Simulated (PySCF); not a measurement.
Calculation: TPSSh-D3(BJ)/def2-TZVP in PySCF.

```python
import json, numpy as np
from pyscf import gto, dft
from fastk import lowrank_exchange
atoms = """
Se     0.736272    -0.000004    -0.000003
H     -0.736195     0.000004     0.000003
"""
def scf(charge, spin, dm0=None):
    mol = gto.M(atom=atoms, basis='def2-tzvp', ecp={}, charge=charge, spin=spin, verbose=4, max_memory=5040)
    mf = dft.KS(mol, xc='tpssh').density_fit(auxbasis="def2-universal-jkfit")
    mf.disp = 'd3bj'
    mf.grids.level = 3
    mf.conv_tol = 1e-8
    mf.max_cycle = 60
    mf.kernel(dm0)
    if not mf.converged:
        mf = mf.newton().run(mf.mo_coeff, mf.mo_occ).undo_soscf()
    return mf
mf = scf(0, 1)
lowrank_exchange(mf)  # same exchange matrices as the stock routine, built faster for response steps
mo, _, stable, _ = mf.stability(return_status=True)
if not stable:
    mf.kernel(mf.make_rdm1(mo, mf.mo_occ))
e, occ = np.ravel(mf.mo_energy), np.ravel(mf.mo_occ)
ev = 27.211386245988
occupied, empty = np.sort(e[occ > 0]) * ev, np.sort(e[occ == 0]) * ev
print("highest occupied levels (eV):", np.round(occupied[-6:], 3))
print("lowest empty levels (eV):", np.round(empty[:6], 3))
res = dict(converged=bool(mf.converged), energy=mf.e_tot, dispersion=float(mf.get_dispersion()) if mf.do_disp() else 0.0, nlc=bool(mf.do_nlc()), nao=mf.mol.nao, cycles=mf.cycles,
           occupied=occupied[-8:].tolist(), empty=empty[:8].tolist(), dipole=mf.dip_moment().tolist(), s2=float(mf.spin_square()[0]),
           mulliken=mf.mulliken_pop(verbose=3)[1].tolist(), meta_lowdin=mf.mulliken_meta(verbose=3)[1].tolist())
res["spin_pop"] = mf.mulliken_spin_pop(verbose=3)[1].tolist()
json.dump(res, open("result.json", "w"))
```

Output (fastk is a local helper that only speeds up exchange builds; the second block of atomic charges is the meta-Löwdin one):

```
nuclear repulsion = 12.2189666531509
number of shells = 20
number of NR pGTOs = 111
number of NR cGTOs = 54
basis = def2-tzvp
ecp = {}

******** <class 'pyscf.df.df_jk.DFUKS'> ********
method = DFUKS
initial guess = minao
damping factor = 0
level_shift factor = 0
DIIS = <class 'pyscf.scf.diis.CDIIS'>
diis_start_cycle = 1
diis_space = 8
diis_damp = 0
SCF conv_tol = 1e-08
SCF conv_tol_grad = None
SCF max_cycles = 60
direct_scf = False
number electrons alpha = 18  beta = 17
XC library pyscf.dft.libxc version 7.1.2
    S. Lehtola, C. Steigemann, M. J. T. Oliveira, and M. A. L. Marques,  SoftwareX 7, 1–5 (2018)
XC functionals = tpssh
    V. N. Staroverov, G. E. Scuseria, J. Tao, and J. P. Perdew,  J. Chem. Phys. 119, 12129 (2003)
radial grids:
    Treutler-Ahlrichs [JCP 102, 346 (1995); DOI:10.1063/1.469408] (M4) radial grids

becke partition: Becke, JCP 88, 2547 (1988); DOI:10.1063/1.454033
grids dens level: 3
symmetrized grids: False
small_rho_cutoff = 0
tot grids = 30232
******** <class 'pyscf.df.df.DF'> ********
auxbasis = def2-universal-jkfit
Calc dispersion correction with DFTD3.
Parameters: xc=tpssh, version=d3bj, atm=False
init E= -2401.10023649653
  alpha nocc = 18  HOMO = -0.260366987401112  LUMO = -0.020951122238678

WARN: beta  nocc = 17  HOMO -0.260366987401126 >= LUMO -0.260366987401112

WARN: HOMO -0.260366987401112 >= LUMO -0.260366987401112

cycle= 1 E= -2402.03754150083  delta_E= -0.937  |g|= 0.247  |ddm|= 0.873
  alpha nocc = 18  HOMO = -0.247263326027021  LUMO = -0.00133960613813944
  beta  nocc = 17  HOMO = -0.232638081872676  LUMO = -0.191110197939371
  HOMO = -0.232638081873  LUMO = -0.191110197939  gap/eV = 1.13003
cycle= 2 E= -2402.04295800434  delta_E= -0.00542  |g|= 0.191  |ddm|= 0.176
  alpha nocc = 18  HOMO = -0.244324489590939  LUMO = 0.00440980094089927
  beta  nocc = 17  HOMO = -0.230564685566315  LUMO = -0.18421353364521
  HOMO = -0.230564685566  LUMO = -0.184213533645  gap/eV = 1.26128
cycle= 3 E= -2402.04774235152  delta_E= -0.00478  |g|= 0.0126  |ddm|= 0.0778
  alpha nocc = 18  HOMO = -0.249088375038958  LUMO = 0.00202336810146875
  beta  nocc = 17  HOMO = -0.235984161811934  LUMO = -0.185961753943472
  HOMO = -0.235984161812  LUMO = -0.185961753943  gap/eV = 1.36118
cycle= 4 E= -2402.04780582596  delta_E= -6.35e-05  |g|= 0.00467  |ddm|= 0.018
  alpha nocc = 18  HOMO = -0.247167273245755  LUMO = 0.00272972799803739
  beta  nocc = 17  HOMO = -0.234228784050249  LUMO = -0.183615763546555
  HOMO = -0.23422878405  LUMO = -0.183615763547  gap/eV = 1.37725
cycle= 5 E= -2402.04781679406  delta_E= -1.1e-05  |g|= 0.00112  |ddm|= 0.00695
  alpha nocc = 18  HOMO = -0.247313763178755  LUMO = 0.00272270791614737
  beta  nocc = 17  HOMO = -0.234385285922479  LUMO = -0.183753801846096
  HOMO = -0.234385285922  LUMO = -0.183753801846  gap/eV = 1.37775
cycle= 6 E= -2402.04781752776  delta_E= -7.34e-07  |g|= 0.000473  |ddm|= 0.0016
  alpha nocc = 18  HOMO = -0.247303799572451  LUMO = 0.00267075773780778
  beta  nocc = 17  HOMO = -0.234371432064203  LUMO = -0.183745076446959
  HOMO = -0.234371432064  LUMO = -0.183745076447  gap/eV = 1.37761
cycle= 7 E= -2402.04781770289  delta_E= -1.75e-07  |g|= 6.99e-05  |ddm|= 0.000492
  alpha nocc = 18  HOMO = -0.247305391988426  LUMO = 0.00266275139597827
  beta  nocc = 17  HOMO = -0.234367701379091  LUMO = -0.183737947512483
  HOMO = -0.234367701379  LUMO = -0.183737947512  gap/eV = 1.37771
cycle= 8 E= -2402.04781771256  delta_E= -9.67e-09  |g|= 1.34e-05  |ddm|= 0.000181
  alpha nocc = 18  HOMO = -0.247306201712394  LUMO = 0.00266111995313079
  beta  nocc = 17  HOMO = -0.234367822397862  LUMO = -0.183739049075013
  HOMO = -0.234367822398  LUMO = -0.183739049075  gap/eV = 1.37768
Extra cycle  E= -2402.04781771295  delta_E= -3.94e-10  |g|= 6.43e-06  |ddm|= 2.93e-05
converged SCF energy = -2402.04781771295  <S^2> = 0.75377837  2S+1 = 2.0037748
uhf_internal: lowest eigs of H = [4.92043530e-07 2.80773969e-01 3.49263741e-01]
<class 'pyscf.df.df_jk.DFUKS'> wavefunction is stable in the internal stability analysis
highest occupied levels (eV): [-17.774 -10.394 -10.1    -7.939  -6.73   -6.377]
lowest empty levels (eV): [-5.    -0.193  0.072  4.123  4.358  5.46 ]
Calc dispersion correction with DFTD3.
Parameters: xc=tpssh, version=d3bj, atm=False
Dipole moment(X, Y, Z, Debye): -0.56932,  0.00000,  0.00000
 ** Mulliken atomic charges   ( Nelec_alpha | Nelec_beta ) **
charge of  0Se =     -0.13751  (    17.58471     16.55280 )
charge of  1H =      0.13751  (     0.41529      0.44720 )
 ** Mulliken pop alpha/beta on meta-lowdin orthogonal AOs **
 ** Mulliken atomic charges   ( Nelec_alpha | Nelec_beta ) **
charge of  0Se =     -0.06938  (    17.54593     16.52345 )
charge of  1H =      0.06938  (     0.45407      0.47655 )
 ** Mulliken Spin Density (per atom)  **
spin density of  0 Se =      1.03191
spin density of  1 H =     -0.03191
```

Cost: about 27 core-seconds (a rough figure).
